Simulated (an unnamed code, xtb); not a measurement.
## Relative energy of two structures of B2H8N2

Structure X is `[BH2-]=[NH+][BH2-][NH3+]`, a singlet and structure Y is a singlet given by its coordinates. Both are isolated molecules in the gas phase, relaxed with PBE0-D4/def2-SVP; the shapes shown needn't be the lowest conformers.

X (Å):

```xyz
12

B    -1.5859   -0.7046   -1.9503
B    -0.1527    0.0001    0.1528
N    -0.8515    0.1853   -1.1907
N     0.2925   -1.5584    0.1919
H    -2.1064   -0.3747   -2.9943
H    -1.7099   -1.8677   -1.5808
H    -0.7808    1.1296   -1.5556
H     0.8799    0.6557    0.2472
H    -0.8769    0.1419    1.1358
H     0.6167   -1.8340    1.1179
H     1.0282   -1.7516   -0.4898
H    -0.5157   -2.1315   -0.0705
```

Y (Å):

```xyz
12

B    -2.1559    1.0256   -0.5617
B    -0.2041    0.6160   -0.5549
N    -0.9360    1.8350    0.0283
N     0.5995    0.8497   -1.7298
H    -2.5728    1.5271   -1.5850
H    -2.9510    0.6737    0.2829
H    -1.5158   -0.0422   -0.9014
H    -0.7288    2.7261   -0.4127
H    -0.9152    1.9267    1.0381
H     0.1649   -0.2003    0.2586
H     0.2158    1.4047   -2.4869
H     1.1057    0.0553   -2.1003
```

Close contacts (Å): B1–B2 1.99, B1–N3 1.58, B2–N3 1.54, B2–N4 1.44, B1–H5 1.21, B1–H6 1.21, B1–H7 1.29, B2–H7 1.51, B2–H10 1.21, N3–H8 1.02, N3–H9 1.01, N4–H11 1.01, N4–H12 1.01.

Energies in hartree; the thermal terms are from PBE0-D4/def2-SVP harmonic frequencies (ideal gas, rigid rotor, one conformer each, 298.15 K, 1 atm) and include the zero-point energy:

|  | X | Y |
| --- | --- | --- |
| E, CCSD(T)/def2-SVP | −163.482945 | −163.481265 |
| E, MP2/def2-SVP | −163.414807 | −163.414816 |
| E, MP2/def2-TZVPP | −163.724291 | −163.726731 |
| zero-point energy | 0.101303 | 0.101418 |
| H(298 K) − E | 0.108204 | 0.107737 |
| G(298 K) − E | 0.072800 | 0.074322 |

Question: Correct the CCSD(T) difference for the basis set by the MP2 change, then work out ΔE, ΔE₀, ΔH and ΔG for X → Y in kJ/mol (1 Eh = 2625.50 kJ/mol) and the equilibrium ratio [Y]/[X].

Answer: 1. Differences Y − X: CCSD(T) +0.001680, MP2 in the small set −0.000009, MP2 in the large set −0.002440 Eh.
2. ΔE = +0.001680 + (−0.002440 − (−0.000009)) = −0.000751 Eh = −1.97 kJ/mol.
3. ΔE₀ = ΔE + ΔZPE = −0.000751 + (+0.000115) Eh = −1.67 kJ/mol.
4. ΔH = ΔE + (−0.000467) Eh = −3.20 kJ/mol.
5. ΔG = ΔE + (+0.001522) Eh = +2.02 kJ/mol, so ΔS = (ΔH − ΔG)/T = −17.5 J/(mol K).
6. kT = 0.9442 mEh, so K = [Y]/[X] = exp(−ΔG/kT) = exp(−0.82) ≈ 0.44.

The two are too close for this level to say which is favoured. An error of 4 kJ/mol in ΔG would change K by a factor of 5. Mirror images and further conformers aren't counted.

Other levels gave ΔE = −14.8 (PBE0-D4/def2-SVP); +11.5 (HF/def2-SVP); 0.0 (MP2/def2-SVP); +4.4 (CCSD(T)/def2-SVP) kJ/mol. The correlated steps freeze 4 core orbitals. Programs: unnamed code.

The unnamed code was a development build.
